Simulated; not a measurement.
The numbers below are computed, except where a source is named.
Correlation energies from several functionals, in hartree. Species: Ra+ [Rn] 7s1; Mg2+ [Ne]. Level of theory: non-relativistic Kohn-Sham, r2SCAN, spin-polarised, spherical densities, point nucleus; meta-GGA in the generalised Kohn-Sham scheme (a radial shooting solver on a logarithmic mesh with Libxc functionals). Every spin shell is full or empty, so the densities are truly spherical. Functionals are evaluated on that one density, not self-consistently.

[
 {"functional": "PW92", "Ra+": "-9.1466", "Mg2+": "-0.81828"},
 {"functional": "VWN5", "Ra+": "-9.1828", "Mg2+": "-0.82248"},
 {"functional": "Wigner", "Ra+": "-4.6785", "Mg2+": "-0.52820"},
 {"functional": "Chachiyo", "Ra+": "-9.0502", "Mg2+": "-0.80293"},
 {"functional": "AM05", "Ra+": "-8.6312", "Mg2+": "-0.73787"},
 {"functional": "TPSS", "Ra+": "-5.4021", "Mg2+": "-0.37824"},
 {"functional": "revTPSS", "Ra+": "-5.4468", "Mg2+": "-0.38783"},
 {"functional": "SCAN", "Ra+": "-5.4345", "Mg2+": "-0.36487"},
 {"functional": "Tao-Mo", "Ra+": "-5.2878", "Mg2+": "-0.33874"}
]

Cost: of two timed runs behind this, the shorter took 0.16 s of wall time and the longer 0.42 s, on one thread (processor not recorded).
